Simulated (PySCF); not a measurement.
# Electron correlation in Sn(2+) (tin, charge +2)

[Kr] 4d10 5s1 5d1, high-spin 3D determinant (an excited configuration). Calculation: PySCF 2.14, in aug-cc-pVTZ-PP with one added diffuse shell each of d, f type with ECP28MDF (6s5p5d3f, 67 functions); a scalar-relativistic core potential. Frozen: 4s2 4p6 4d10; 2 electrons correlated.

With two correlated electrons CCSD is exact within the correlated space (frozen core and kept virtual orbitals).

```csv
level,correlation energy (mhartree)
CCSD,-8.38
```

Diagnostics: T1 = 0.0048, D1 = 0.0093, largest double amplitude 0.041.

Is a single reference adequate?

Yes, within this model without spin-orbit coupling: T1 lies below 0.03 and no double amplitude reaches 0.07.

Timing: the PySCF run behind this took 1.9 s (wall time) on one thread of Arm Neoverse V1. The host was shared, so the time is rough. Work shared with other runs, such as the integrals, isn't counted.
